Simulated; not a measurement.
`C[SiH]([SiH3])[SbH2]` + CH₃OH → `CO[SiH](C)[SiH3]` + `[SbH3]`  (cleavage of the Si–Sb bond)

Gas-phase electronic energies from the program, PBE0-D4/def2-TZVP geometries. CCSD(T)/CBS adds triple-zeta CCSD(T) − MP2 to the extrapolated MP2 energy (def2 sets, frozen cores). This one scheme is used for every species. Functionals use def2-TZVPP. Elements past krypton have def2 core potentials. For Sb outer-core shells are correlated without core-valence functions, which leaves a few kJ/mol of doubt a bond. One conformer a species, not always the lowest.

```csv
level,ΔE (kJ/mol)
PBE-D4,-31.1
ωB97M-V,-51.4
SCS-MP2/def2-QZVPP,-47.6
HF/CBS(def2),-71.1
```

Problem. What does CCSD(T)/CBS give? (Best estimate.)

Solution. Computed: -41.2 kJ/mol. The listed levels differ from it by 10.1, -10.2, -6.4, -29.9 kJ/mol.

Largest T1 diagnostic among the species: 0.014.

The D4 term adds +4.9 kJ/mol with B3LYP and +2.7 kJ/mol with PBE0; it sums over pairs of atoms, weighted by their polarisabilities, and B3LYP, whose exchange is more repulsive, gets the larger term. In def2-TZVPP, CCSD(T) changes the Hartree–Fock value by +20.4 kJ/mol (the triples alone add +3.5 kJ/mol) and MP2 changes it by +26.2 kJ/mol.

B3LYP here is the variant with VWN-RPA as its local correlation; programs differ in this.

CCSD(T)/CBS has its own doubt, a few kJ/mol and more with outer-core shells, so smaller differences from it don't rank the levels.

Wall times of runs on species here (4 to 15 atoms): PBE-D4/def2-TZVPP single point (4 runs), 0.4 to 6 s each on 2 to 4 threads, plus one NVIDIA H100 GPU for one of the runs; CCSD(T)/def2-QZVPP single point (2 runs), 8.5 to 87 s each on 2 threads. They ran on AMD EPYC 7R13 or Arm Neoverse N1 (where recorded). Some hosts and some GPUs were shared, and the program was a development build.
